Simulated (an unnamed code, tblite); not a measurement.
Removing an electron: Zr(C5H4NH2)Cl3 (C5H6Cl3NZr). Charge 0, multiplicity 1. Geometry: PBE-D4/def2-SVP. The unnamed code, gas phase; energy differences of separate SCF runs; the oxidised species was run as a doublet alone.

```
atom   x (Å)   y (Å)   z (Å)
 Zr1  -0.803  -0.882   0.884
  C2   0.232   0.424  -1.028
  N3  -0.263   0.279  -2.306
  C4  -0.227   1.355  -0.038
  C5   0.558   1.175   1.147
  C6   1.469   0.111   0.914
  C7   1.255  -0.375  -0.416
  H8  -0.097  -0.617  -2.764
  H9  -1.195   0.657  -2.483
 H10  -1.028   2.091  -0.176
 H11   0.448   1.739   2.080
 H12   2.190  -0.292   1.636
 H13   1.793  -1.201  -0.897
Cl14  -0.695  -1.281   3.219
Cl15  -0.606  -3.004  -0.183
Cl16  -3.032  -0.180   0.412
```

In the def2 sets Zr takes a core potential; there is no spin–orbit coupling. The xTB rows come from tblite. HSE06 is defined as in plane-wave codes, on full-range PBE exchange.

```json
{"level": "GFN1-xTB", "−HOMO (eV)": "11.55", "vertical IE (eV)": "14.01", "−LUMO (eV)": "9.92", "HOMO–LUMO gap (eV)": "1.63"}
{"level": "GFN2-xTB", "−HOMO (eV)": "10.32", "vertical IE (eV)": "12.87", "−LUMO (eV)": "8.63", "HOMO–LUMO gap (eV)": "1.70"}
{"level": "PBE-D4/def2-TZVP", "−HOMO (eV)": "5.75", "vertical IE (eV)": "8.21", "−LUMO (eV)": "2.72", "HOMO–LUMO gap (eV)": "3.03"}
{"level": "PBE0-D4/def2-TZVP", "−HOMO (eV)": "6.82", "vertical IE (eV)": "8.46", "−LUMO (eV)": "1.95", "HOMO–LUMO gap (eV)": "4.87"}
{"level": "HSE06-D4/def2-TZVP", "−HOMO (eV)": "6.43", "vertical IE (eV)": "8.45", "−LUMO (eV)": "2.32", "HOMO–LUMO gap (eV)": "4.11"}
```

Relaxing the oxidised species (PBE-D4/def2-SVP) changes its energy by -0.36 eV at PBE-D4/def2-TZVP, so the adiabatic ionisation energy to this nearest minimum is 7.85 eV. At PBE0-D4/def2-TZVP it is 8.04 eV.   Raw xTB energy differences between charge states are shifted by several eV; the methods need an empirical correction for them.

Timing (inputs of 16 atoms), wall time on AMD EPYC 7R13: PBE-D4/def2-TZVP single point in the unnamed code (3 runs), 3.6 to 5 s each on one NVIDIA H100 GPU, with 2 threads; PBE0-D4/def2-TZVP single point in the unnamed code (2 runs), 2.4 to 8.5 s each on one NVIDIA H100 GPU, with 2 threads. The hosts and some GPUs were shared, and the unnamed code was a development build.
